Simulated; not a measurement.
A search over several starts for the lowest SCF solution of cis-Hf(THF)2F4 (C₈H₁₆F₄HfO₂) at the given spin, in a small basis.

```yaml
crystal:
  periodic: [false, false, false]
  atoms:
    - {symbol: C, position_ang: [-1.537720, -1.388376, 1.704198]}
    - {symbol: C, position_ang: [-1.725928, -0.995347, 3.158687]}
    - {symbol: C, position_ang: [-2.436628, 0.352828, 3.030561]}
    - {symbol: C, position_ang: [-1.701831, 0.991814, 1.864277]}
    - {symbol: C, position_ang: [1.743098, 1.381477, -1.485894]}
    - {symbol: C, position_ang: [3.187932, 0.958723, -1.683569]}
    - {symbol: C, position_ang: [3.028631, -0.359255, -2.442941]}
    - {symbol: C, position_ang: [1.843669, -0.994549, -1.735296]}
    - {symbol: F, position_ang: [-1.116982, 0.143970, -3.219446]}
    - {symbol: F, position_ang: [-3.217833, -0.049459, -1.130003]}
    - {symbol: F, position_ang: [-0.953465, 1.888236, -0.764456]}
    - {symbol: F, position_ang: [-0.801720, -1.848775, -0.997561]}
    - {symbol: Hf, position_ang: [-1.288925, 0.028707, -1.293168]}
    - {symbol: O, position_ang: [-1.316118, -0.126160, 1.014734]}
    - {symbol: O, position_ang: [1.021783, 0.130005, -1.310564]}
    - {symbol: H, position_ang: [-0.676439, -2.036373, 1.499566]}
    - {symbol: H, position_ang: [-2.440795, -1.858440, 1.280174]}
    - {symbol: H, position_ang: [-2.302080, -1.745022, 3.721201]}
    - {symbol: H, position_ang: [-0.748570, -0.871480, 3.655373]}
    - {symbol: H, position_ang: [-3.498506, 0.201853, 2.775396]}
    - {symbol: H, position_ang: [-2.387206, 0.966999, 3.941817]}
    - {symbol: H, position_ang: [-2.304607, 1.685671, 1.264761]}
    - {symbol: H, position_ang: [-0.779704, 1.508278, 2.178565]}
    - {symbol: H, position_ang: [1.551641, 2.003868, -0.602945]}
    - {symbol: H, position_ang: [1.334355, 1.893678, -2.372920]}
    - {symbol: H, position_ang: [3.771539, 1.714120, -2.230515]}
    - {symbol: H, position_ang: [3.677339, 0.787071, -0.709774]}
    - {symbol: H, position_ang: [2.781572, -0.163646, -3.499418]}
    - {symbol: H, position_ang: [3.923856, -0.997742, -2.413069]}
    - {symbol: H, position_ang: [1.228879, -1.649658, -2.365524]}
    - {symbol: H, position_ang: [2.140761, -1.553034, -0.832244]}
basis:
  gaussian: {orbitals: def2-SVP, initial_orbitals: start.molden}
hamiltonian: {xc: pbe, dispersion: d4}
output: {orbitals: {seedname: orbitals}}
```

The file start.molden holds the orbitals of an earlier run on this structure, at another level or in another basis.

```sh
$ dft run in.yaml --threads 2 --pin off --events-out ev --progress --plain --max-ram 22528MiB --backend cuda --devices 0, --max-vram 18GiB
```

It prints (some lines left out):

```
Functional definition: PBE
3384 factors; their error is unknown
mean field evaluation 1: about -24698.4847 eV, gradient 4.3e2 eV
mean field evaluation 2: about -24751.4618 eV, gradient 8.2e1 eV
mean field evaluation 4: about -24792.5633 eV, gradient 2.7e0 eV
mean field evaluation 8: about -24792.4075 eV, gradient 6.2e-4 eV
mean field evaluation 16: about -24792.6048 eV, gradient 2.6e0 eV
mean field -24792.40751378 eV, -911.1041712339 hartree, gradient 2.1e-5 eV, S^2 0.000000; 1 other end points of the search recorded, 0 dependent functions left out
reference -24792.40759720 eV, -911.1041742996 hartree; 64, 64 occupied and 244, 244 virtual orbitals, 3384 factors
Total energy: -24793.24460454 eV, -911.1349337521 hartree
```

It took 6 s on 2 threads of AMD EPYC 7R13 on a shared host and a share (18 GiB) of an NVIDIA H100 80GB HBM3, peak host memory 0.95 GiB.

In the def2 sets Hf takes a core potential; there is no spin–orbit coupling.
